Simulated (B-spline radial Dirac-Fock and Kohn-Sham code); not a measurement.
Magnetic form factor of the 4f shell of Fm⁴⁹⁺

System: the Fm⁴⁹⁺ ion in the configuration [Kr] 4d10 4f5.

The run's input, task.json:

```json
{"items": [{
  "Z": 100,
  "q": 49,
  "cfg": [[1, 0, 2], [2, 0, 2], [2, 1, 6], [3, 0, 2], [3, 1, 6], [3, 2, 10], [4, 0, 2], [4, 1, 6], [4, 2, 10], [4, 3, 5]],
  "A": 257,
  "rrms": 5.8852,
  "do": ["scatter"],
  "s": [0.0, 0.07, 0.09, 0.11, 0.13, 0.16, 0.2, 0.25, 0.31, 0.38, 0.48, 0.59, 0.73, 0.9, 1.12, 1.39, 1.72, 2.13, 2.64, 3.27, 4.05, 5.02, 6.22],
  "pz": [0, 0.1, 0.15, 0.21, 0.31, 0.46, 0.68, 0.99, 1.5, 2.1, 3.1, 4.6, 6.7, 9.8, 14.0, 21.0, 31.0, 45.0, 66.0, 97.0, 140.0],
  "hv_scatter": [1000, 2000, 5000, 10000, 30000, 100000, 200000, 500000]
}]}
```

Run with: `python xray_run.py task.json out`

Model: configuration-average Dirac-Fock orbitals. Program: a radial atomic solver. ⟨j_K⟩ is the integral of the 4f radial density with the spherical Bessel function j_K(4πsr), s = sin θ/λ.

Hund's rules give S = 5/2, L = 5, J = 5/2 for 4f5, so g = 0.286, and the dipole approximation is F = ⟨j0⟩ + C₂⟨j2⟩ with C₂ = (2 − g)/g = 6.000.

| s (Å⁻¹) | ⟨j0⟩ | ⟨j2⟩ | ⟨j4⟩ | ⟨j6⟩ | F (dipole) |
| --- | --- | --- | --- | --- | --- |
| 0 | 1.0000 | 0.0000 | 0.0000 | 0.0000 | 1.0000 |
| 0.07 | 0.9970 | 0.0012 | 0.0000 | 0.0000 | 1.0042 |
| 0.09 | 0.9951 | 0.0020 | 0.0000 | 0.0000 | 1.0069 |
| 0.11 | 0.9927 | 0.0029 | 0.0000 | 0.0000 | 1.0102 |
| 0.13 | 0.9898 | 0.0041 | 0.0000 | 0.0000 | 1.0143 |
| 0.16 | 0.9845 | 0.0062 | 0.0000 | 0.0000 | 1.0215 |
| 0.2 | 0.9760 | 0.0096 | 0.0000 | 0.0000 | 1.0334 |
| 0.25 | 0.9627 | 0.0148 | 0.0001 | 0.0000 | 1.0516 |
| 0.31 | 0.9432 | 0.0225 | 0.0002 | 0.0000 | 1.0780 |
| 0.38 | 0.9157 | 0.0331 | 0.0004 | 0.0000 | 1.1144 |
| 0.48 | 0.8688 | 0.0510 | 0.0011 | 0.0000 | 1.1748 |
| 0.59 | 0.8082 | 0.0735 | 0.0024 | 0.0000 | 1.2489 |
| 0.73 | 0.7209 | 0.1044 | 0.0052 | 0.0002 | 1.3472 |
| 0.9 | 0.6060 | 0.1421 | 0.0108 | 0.0005 | 1.4588 |
| 1.12 | 0.4557 | 0.1851 | 0.0221 | 0.0016 | 1.5662 |
| 1.39 | 0.2883 | 0.2204 | 0.0414 | 0.0047 | 1.6106 |

Radial moments of the shell: ⟨r²⟩ = 0.08250, ⟨r⁴⟩ = 0.01076, ⟨r⁶⟩ = 0.002041 in powers of bohr.

Values without a named source are computed, but for edge energies of neutral atoms, which are taken from tables.
